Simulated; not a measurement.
**Molecular dynamics of CH$_{9}$GeN**

Input file:

```yaml
crystal:
  periodic: [false, false, false]
  atoms:
    - { symbol: Ge, position_ang: [-0.78981, 1.004808, -0.252254] }
    - { symbol: C, position_ang: [0.589755, -0.718316, 1.324306] }
    - { symbol: H, position_ang: [-1.484554, 1.738648, -1.442771] }
    - { symbol: H, position_ang: [-1.915458, 0.381505, 0.55299] }
    - { symbol: H, position_ang: [0.144987, 2.026832, 0.368949] }
    - { symbol: H, position_ang: [0.591242, -0.69548, -0.434716] }
    - { symbol: "N", position_ang: [0.207786, -0.288723, -1.371497] }
    - { symbol: H, position_ang: [0.441417, 0.011981, 2.131201] }
    - { symbol: H, position_ang: [0.006499, -1.608082, 1.607247] }
    - { symbol: H, position_ang: [1.650382, -1.009852, 1.387133] }
    - { symbol: H, position_ang: [0.912413, 0.102317, -1.978824] }
    - { symbol: H, position_ang: [-0.35466, -0.945439, -1.891463] }
magnetization:
  spin_polarized: true
basis:
  gaussian: { orbitals: def2-SVP }
hamiltonian:
  xc: hf
md:
  timestep: 0.5
  n_steps: 200
  ensemble: nve
  temperature: 300.0
  initial_velocities: maxwell_boltzmann
  seed: 2883
```

Command:

```bash
$ dft run input.yaml --threads 2 --pin off --max-ram 3072MiB --backend cpu --events-out ev --progress --plain --runs-dir out
```

It starts at the highest image of a converged band. Of that band: Neighbouring images differ by up to 2.7 eV, so the band resolves the path poorly. A vibrational analysis at the climbing image gives one clearly imaginary mode, 681i cm⁻¹: a first-order saddle point.

Output, in part (one step line in 7, the closing report, with atoms numbered from 0):

```
md step     0: t =     0.00 fs  T =   300.0 K  F+E_penalty+E_count = -59115.77431826 eV  E_kin = 0.387780 eV  conserved = -59115.38653826 eV  (32 SCF iters)
md step     7: t =     3.50 fs  T =   172.9 K  F+E_penalty+E_count = -59115.60872844 eV  E_kin = 0.223433 eV  conserved = -59115.38529565 eV  (26 SCF iters)
md step    14: t =     7.00 fs  T =   123.7 K  F+E_penalty+E_count = -59115.54540591 eV  E_kin = 0.159950 eV  conserved = -59115.38545576 eV  (26 SCF iters)
md step    21: t =    10.50 fs  T =   144.2 K  F+E_penalty+E_count = -59115.57181031 eV  E_kin = 0.186336 eV  conserved = -59115.38547477 eV  (26 SCF iters)
md step    28: t =    14.00 fs  T =   279.8 K  F+E_penalty+E_count = -59115.74684880 eV  E_kin = 0.361678 eV  conserved = -59115.38517080 eV  (26 SCF iters)
md step    35: t =    17.50 fs  T =  1027.0 K  F+E_penalty+E_count = -59116.71017222 eV  E_kin = 1.327470 eV  conserved = -59115.38270193 eV  (26 SCF iters)
md step    42: t =    21.00 fs  T =   477.1 K  F+E_penalty+E_count = -59115.96635759 eV  E_kin = 0.616714 eV  conserved = -59115.34964348 eV  (24 SCF iters)
md step    49: t =    24.50 fs  T =  1011.3 K  F+E_penalty+E_count = -59116.68975500 eV  E_kin = 1.307181 eV  conserved = -59115.38257356 eV  (33 SCF iters)
md step    56: t =    28.00 fs  T =  1054.9 K  F+E_penalty+E_count = -59116.74635315 eV  E_kin = 1.363515 eV  conserved = -59115.38283807 eV  (26 SCF iters)
md step    63: t =    31.50 fs  T =  1970.7 K  F+E_penalty+E_count = -59117.96162035 eV  E_kin = 2.547280 eV  conserved = -59115.41434037 eV  (25 SCF iters)
md step    70: t =    35.00 fs  T =  2126.8 K  F+E_penalty+E_count = -59118.14339274 eV  E_kin = 2.749120 eV  conserved = -59115.39427317 eV  (25 SCF iters)
md step    77: t =    38.50 fs  T =  1400.6 K  F+E_penalty+E_count = -59117.19355030 eV  E_kin = 1.810467 eV  conserved = -59115.38308366 eV  (27 SCF iters)
md step    84: t =    42.00 fs  T =  2539.8 K  F+E_penalty+E_count = -59118.69283451 eV  E_kin = 3.282913 eV  conserved = -59115.40992129 eV  (24 SCF iters)
md step    91: t =    45.50 fs  T =  2278.9 K  F+E_penalty+E_count = -59118.35496397 eV  E_kin = 2.945658 eV  conserved = -59115.40930579 eV  (24 SCF iters)
md step    98: t =    49.00 fs  T =  1486.6 K  F+E_penalty+E_count = -59117.30544303 eV  E_kin = 1.921630 eV  conserved = -59115.38381314 eV  (27 SCF iters)
md step   105: t =    52.50 fs  T =  2303.9 K  F+E_penalty+E_count = -59118.36697432 eV  E_kin = 2.978007 eV  conserved = -59115.38896691 eV  (25 SCF iters)
md step   112: t =    56.00 fs  T =  1658.2 K  F+E_penalty+E_count = -59117.51091015 eV  E_kin = 2.143449 eV  conserved = -59115.36746141 eV  (24 SCF iters)
md step   119: t =    59.50 fs  T =  1734.6 K  F+E_penalty+E_count = -59117.62714188 eV  E_kin = 2.242097 eV  conserved = -59115.38504475 eV  (26 SCF iters)
md step   126: t =    63.00 fs  T =  1906.7 K  F+E_penalty+E_count = -59117.84943171 eV  E_kin = 2.464620 eV  conserved = -59115.38481176 eV  (27 SCF iters)
md step   133: t =    66.50 fs  T =  2107.4 K  F+E_penalty+E_count = -59118.10930590 eV  E_kin = 2.724060 eV  conserved = -59115.38524579 eV  (24 SCF iters)
md step   140: t =    70.00 fs  T =  1997.8 K  F+E_penalty+E_count = -59117.97164599 eV  E_kin = 2.582298 eV  conserved = -59115.38934772 eV  (25 SCF iters)
md step   147: t =    73.50 fs  T =  1651.1 K  F+E_penalty+E_count = -59117.51757738 eV  E_kin = 2.134179 eV  conserved = -59115.38339801 eV  (26 SCF iters)
md step   154: t =    77.00 fs  T =  2632.4 K  F+E_penalty+E_count = -59118.80567004 eV  E_kin = 3.402703 eV  conserved = -59115.40296684 eV  (24 SCF iters)
md step   161: t =    80.50 fs  T =  2136.3 K  F+E_penalty+E_count = -59118.15760256 eV  E_kin = 2.761371 eV  conserved = -59115.39623197 eV  (25 SCF iters)
md step   168: t =    84.00 fs  T =  1429.3 K  F+E_penalty+E_count = -59117.22982786 eV  E_kin = 1.847538 eV  conserved = -59115.38228970 eV  (26 SCF iters)
md step   175: t =    87.50 fs  T =  2638.9 K  F+E_penalty+E_count = -59118.81189474 eV  E_kin = 3.411052 eV  conserved = -59115.40084308 eV  (24 SCF iters)
md step   182: t =    91.00 fs  T =  2373.7 K  F+E_penalty+E_count = -59118.46652007 eV  E_kin = 3.068213 eV  conserved = -59115.39830730 eV  (24 SCF iters)
md step   189: t =    94.50 fs  T =  1380.4 K  F+E_penalty+E_count = -59117.16587330 eV  E_kin = 1.784273 eV  conserved = -59115.38160014 eV  (26 SCF iters)
md step   196: t =    98.00 fs  T =  2440.2 K  F+E_penalty+E_count = -59118.55239861 eV  E_kin = 3.154256 eV  conserved = -59115.39814217 eV  (24 SCF iters)
md step   200: t =   100.00 fs  T =  2202.7 K  F+E_penalty+E_count = -59118.22608290 eV  E_kin = 2.847217 eV  conserved = -59115.37886633 eV  (32 SCF iters)
Total energy: -59118.22608290 eV, -2172.5547367737 hartree
Atom 0 at    -0.941014     1.141151    -0.562825 Å, force    -0.097331    -0.569780     1.094784 eV/Å
Atom 1 at     1.744436    -2.106812     3.400286 Å, force     4.057045     5.825620    -5.639198 eV/Å
Atom 2 at    -2.154856     2.102823    -0.826182 Å, force     0.531218    -0.440165     0.104894 eV/Å
Atom 3 at    -1.309713    -0.116935     0.345227 Å, force    -0.164226     0.703048    -0.583865 eV/Å
Atom 4 at     0.164766     1.812142     0.281818 Å, force    -0.223330     0.295583    -0.192920 eV/Å
Atom 5 at     1.343997    -2.900258     3.701600 Å, force    -4.056770    -7.078415     2.903647 eV/Å
Atom 6 at    -0.220584     0.495135    -2.099828 Å, force    -0.232761    -0.176908    -1.015434 eV/Å
Atom 7 at     2.639901    -2.449969     2.756333 Å, force    -1.178547     1.072127     1.290857 eV/Å
Atom 8 at     1.069790    -1.516465     2.754693 Å, force     0.151491    -0.604894     0.076372 eV/Å
Atom 9 at     1.969501    -1.457381     4.189631 Å, force     1.026907     0.785414     1.368241 eV/Å
Atom 10 at    -0.089471    -0.508058    -2.153275 Å, force    -0.103254     0.562900    -0.065744 eV/Å
Atom 11 at    -0.553101     0.865071    -2.988276 Å, force     0.289558    -0.374530     0.658366 eV/Å
Dipole moment:    -0.194547    -0.085966    -0.194764 e Å
```

All steps were run. The conserved energy stayed within 3.8 meV per atom of its start (net change 0.64 meV per atom), so there is no drift, though single steps change it by up to 57 meV in the whole system, a sign of fast motions only just resolved. The kinetic energy rose, since the run started high on the potential surface and went downhill. It ends in pieces (CH4 + GeH5N), so much of that is their flight and rotation, not heat. A run of 0.1 ps of so small a system gives no equilibrium averages. The orbitals were unrestricted but ended closed-shell.

Between its relaxed ends the band would form Ge1–N7, C2–H6 and break Ge1–C2, H6–N7. These pairs go: Ge1–N7 1.98 → 1.82 Å, C2–H6 1.76 → 0.94 Å, Ge1–C2 2.71 → 5.79 Å, H6–N7 1.09 → 6.90 Å. In the last frame they stand as after the step (other bonds may differ from the relaxed reactants and products). These pairs come and go: their bonding changes 14 times, last at 85 of 100 fs, so the outcome isn't settled. It ends as CH4 + GeH5N. Pairs count as bonded within 1.25 times the sum of covalent radii (0.12 Å more for H–H).

Last frame:

```xyz
12
Properties=species:S:1:pos:R:3
Ge -0.941 1.141 -0.563
C 1.744 -2.107 3.400
H -2.155 2.103 -0.826
H -1.310 -0.117 0.345
H 0.165 1.812 0.282
H 1.344 -2.900 3.702
N -0.221 0.495 -2.100
H 2.640 -2.450 2.756
H 1.070 -1.516 2.755
H 1.970 -1.457 4.190
H -0.089 -0.508 -2.153
H -0.553 0.865 -2.988
```

Run time: 6.2 min on 2 threads of Intel(R) Xeon(R) CPU @ 2.80GHz (Skylake/Cascade Lake), with other jobs on the host, peak memory 0.31 GiB.
